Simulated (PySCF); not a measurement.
Members of one series of related molecules.

All values: PBE0/def2-SVPD (PySCF) at GFN2-xTB geometries, gas phase, one conformer each. Core orbitals are frozen in the response; Δα² is half the sum of the squared differences of the principal polarisabilities.

Question: Rank by dipole moment, highest first.
A. `[F:1][C:2]([F:3])([F:4])[CH2:5][SiH2:6][PH2:7]` with C2–C5–Si6–P7 -177°, C5–Si6–P7–H -87° and 180°
B. `[F:1][C:2]([F:3])([F:4])[SiH2:5][SiH2:6][PH:7][SiH3:8]` with C2–Si5–Si6–P7 -177°, Si5–Si6–P7–Si8 79°
C. `[F:1][C:2]([F:3])([F:4])[CH2:5][SiH2:6][PH:7][SiH3:8]` with C2–C5–Si6–P7 -176°, C5–Si6–P7–Si8 -83°

Answer: B (2.89 D), C (2.51 D), A (2.33 D).

Question: Rank by HOMO energy, lowest first.
A. `FC(F)(F)C[SiH2]P`
B. `C(F)(F)(F)C1[SiH2]P[SiH2]1`
C. `FC(F)(F)C[SiH2]N[SiH3]`
D. `FC(F)(F)[SiH2][SiH2]P[SiH3]`

Answer: A (-7.84 eV), C (-7.67 eV), D (-7.54 eV), B (-7.37 eV).

Question: Rank by polarisability anisotropy Δα, highest first.
A. `[F:1][C:2]([F:3])([F:4])[CH2:5][SiH2:6][PH:7][SiH3:8]` with C2–C5–Si6–P7 -176°, C5–Si6–P7–Si8 -83°
B. `[F:1][C:2]([F:3])([F:4])[SiH2:5][SiH2:6][PH:7][SiH3:8]` with C2–Si5–Si6–P7 -177°, Si5–Si6–P7–Si8 79°
C. `[F:1][C:2]([F:3])([F:4])[CH2:5][SiH2:6][NH:7][SiH3:8]` with C2–C5–Si6–N7 179°, C5–Si6–N7–Si8 -171°
D. `[F:1][C:2]([F:3])([F:4])[CH:5]1[SiH2:6][PH:7][SiH2:8]1` with C2–C5–Si6–P7 -109°, C5–Si6–P7–Si8 -6°, Si6–P7–Si8–C5 6°, C2–C5–Si8–P7 109°

Answer: B (5.98 Å³), A (5.05 Å³), C (4.00 Å³), D (3.49 Å³).

All values together:

| SMILES | change | formula | μ (D) | HOMO (eV) | LUMO (eV) | α (Å³) | Δα (Å³) | electrons | α per electron (Å³) |
| --- | --- | --- | --- | --- | --- | --- | --- | --- | --- |
| FC(F)(F)C[SiH2]P[SiH3] | parent | C2H8F3PSi2 | 2.51 | -7.54 | -0.27 | 16.19 | 5.05 | 90 | 0.180 |
| FC(F)(F)[SiH2][SiH2]P[SiH3] | C replaced by Si | CH8F3PSi3 | 2.89 | -7.54 | -1.03 | 18.93 | 5.98 | 98 | 0.193 |
| FC(F)(F)C[SiH2]P | terminal Si group replaced by H | C2H6F3PSi | 2.33 | -7.84 | 0.02 | 12.01 | 4.04 | 74 | 0.162 |
| FC(F)(F)C[SiH2]N[SiH3] | P replaced by N | C2H8F3NSi2 | 3.03 | -7.67 | -0.29 | 12.75 | 4.00 | 82 | 0.156 |
| FC(F)(F)C1[SiH2]P[SiH2]1 | ring closed by a new Si-C bond | C2H6F3PSi2 | 2.76 | -7.37 | -1.07 | 15.08 | 3.49 | 88 | 0.171 |

Conformers: `[F:1][C:2]([F:3])([F:4])[CH2:5][SiH2:6][PH:7][SiH3:8]` with C2–C5–Si6–P7 -176°, C5–Si6–P7–Si8 -83°; `[F:1][C:2]([F:3])([F:4])[SiH2:5][SiH2:6][PH:7][SiH3:8]` with C2–Si5–Si6–P7 -177°, Si5–Si6–P7–Si8 79°; `[F:1][C:2]([F:3])([F:4])[CH2:5][SiH2:6][PH2:7]` with C2–C5–Si6–P7 -177°, C5–Si6–P7–H -87° and 180°; `[F:1][C:2]([F:3])([F:4])[CH2:5][SiH2:6][NH:7][SiH3:8]` with C2–C5–Si6–N7 179°, C5–Si6–N7–Si8 -171°; `[F:1][C:2]([F:3])([F:4])[CH:5]1[SiH2:6][PH:7][SiH2:8]1` with C2–C5–Si6–P7 -109°, C5–Si6–P7–Si8 -6°, Si6–P7–Si8–C5 6°, C2–C5–Si8–P7 109°.

Give the shifts from the parent, `FC(F)(F)C[SiH2]P[SiH3]`.

```tsv
SMILES	change in μ (D)	change in HOMO (eV)	change in LUMO (eV)	change in mean α (Å³)
FC(F)(F)[SiH2][SiH2]P[SiH3]	+0.38	0.00	-0.76	+2.74
FC(F)(F)C[SiH2]P	-0.18	-0.30	+0.29	-4.18
FC(F)(F)C[SiH2]N[SiH3]	+0.52	-0.13	-0.02	-3.44
FC(F)(F)C1[SiH2]P[SiH2]1	+0.25	+0.17	-0.80	-1.11
```

Timing: 5 timed runs behind this (TDDFT PBE0/def2-SVPD; inputs of 13 to 16 atoms) needed 22 to 39 s of wall time each (median 36 s), on one thread of Arm Neoverse V2 or Intel Xeon 6975P-C. The hosts were shared with other jobs.
